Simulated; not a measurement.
Cl₂Mg, triplet, geometry from GFN2-xTB (such geometries of metal compounds can be far from the true shape) (a higher spin typed on purpose: for a closed-shell molecule this is an excited state); HF/def2-SV(P).

A correct input:

The input:
Input:
```yaml
crystal:
  periodic: [false, false, false]
  atoms:
    - {symbol: Mg, position_ang: [0.00000000, 0.00000000, 0.00000000]}
    - {symbol: Cl, position_ang: [0.00000000, 0.00000000, 2.37515771]}
    - {symbol: Cl, position_ang: [-0.00000000, -0.00000000, -2.37515771]}
basis:
  gaussian:
    orbitals: def2-SV_P_.json
hamiltonian:
  xc: hf
magnetization: {spin_polarized: true, initial_magnetization: 2}
```
The basis file holds def2-SV(P) in the JSON format of the Basis Set Exchange.

It converges to -1118.22962 Eh.

Edit:
```diff
 magnetization: {spin_polarized: true, initial_magnetization: 2}
+total_charge: 0.5
```

What happens when this is run?

The charge isn't a whole number. The program stops before any SCF cycle: `Error: invalid value for 'total_charge': a molecule in open space takes a whole number`.

Edit:
Input:
```diff
   gaussian:
-    orbitals: def2-SV_P_.json
+    orbitals_basis: def2-SV_P_.json
 hamiltonian:
```

What happens when this is run?

A key is misspelt. The program stops before any SCF cycle: `Error: YAML parse error: error: line 9 column 5: unknown field 'orbitals_basis', expected one of orbitals, fitting, final_grid, nuclear_model, ghost_atoms, point_charges, symmetry_tolerance_ang, pivot_positions_ang, initial_orbitals, maximum_overlap, occupatio`.

Edit:
```diff
 crystal:
-  periodic: [false, false, false]
   atoms:
```

What happens when this is run?

periodic was left out. The program stops before any SCF cycle: `Error: YAML parse error: error: line 2 column 3: crystal: missing field 'lattice' (a structure is typed as 'lattice' and 'atoms', a molecule's as 'atoms' in Å alone, or read from a run's directory, 'checkpoint')`.

Edit:
Input:
```diff
-    - {symbol: Cl, position_ang: [0.00000000, 0.00000000, 2.37515771]}
-    - {symbol: Cl, position_ang: [-0.00000000, -0.00000000, -2.37515771]}
+    - {symbol: Cl, position_ang: [0.00000000, 0.00000000, 4.48839757]}
+    - {symbol: Cl, position_ang: [-0.00000000, -0.00000000, -4.48839757]}
 basis:
```

What does the program do after this edit?

Coordinates in bohr were typed under position_ang. The run ends without an error, but with the wrong result: -1118.17476 Eh against -1118.22962 Eh for the correct input (34.43 kcal/mol). Signs: <S^2> 2.03 in place of 2.01.
